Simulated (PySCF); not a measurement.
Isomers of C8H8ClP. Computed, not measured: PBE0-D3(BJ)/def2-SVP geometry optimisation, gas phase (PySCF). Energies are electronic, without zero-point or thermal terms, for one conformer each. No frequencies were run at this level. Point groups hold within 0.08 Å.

Question: Order them by energy at this level, lowest first, and give relative energies in kcal/mol.
A. `[Cl:1][c:2]1[cH:3][c:4]([CH:5]2[CH2:6][CH2:7]2)[cH:8][cH:9][p:10]1` with C3–C4–C5–C6 -36°
B. `[Cl:1][c:2]1[p:3][cH:4][cH:5][cH:6][c:7]1[CH:8]1[CH2:9][CH2:10]1` with C6–C7–C8–C9 -100°

Answer: A (0.0), B (0.7).

Neighbours under 2.5 kcal/mol apart (Clc1cc(C2CC2)ccp1 and Clc1pcccc1C1CC1) can change places with a better method, another conformer or zero-point energy.

```csv
SMILES,E (Eh),E rel (kcal/mol),dipole (D),point group,"A, B, C (MHz)"
Clc1cc(C2CC2)ccp1,-1110.08172,0.0,3.35,Cs,"1518, 687.9, 491.7"
Clc1pcccc1C1CC1,-1110.08053,0.7,2.52,C1,"1409, 898.6, 571.0"
```

How do the relative energies change in single points at PBE0/pcSseg-1 (no added dispersion term) on the same geometries?

```json
{"SMILES": "Clc1cc(C2CC2)ccp1", "PBE0-D3(BJ)/def2-SVP (kcal/mol)": "0.0", "PBE0/pcSseg-1 (kcal/mol)": "0.0", "shift": "0.0"}
{"SMILES": "Clc1pcccc1C1CC1", "PBE0-D3(BJ)/def2-SVP (kcal/mol)": "0.7", "PBE0/pcSseg-1 (kcal/mol)": "1.4", "shift": "+0.7"}
```

Each column counts from its own lowest isomer. The order is unchanged; the largest shift is 0.7 kcal/mol.

Wall-clock times with 18 atoms in the input: PBE0/pcSseg-1 NMR shielding (2 runs), 62 to 89 s each; PBE0-D3(BJ)/def2-SVP geometry optimisation (2 runs), 2.2 to 3.1 min each. They ran on one thread of Intel Xeon Platinum 8488C. This isn't a like-for-like benchmark. The hosts were shared with other jobs.
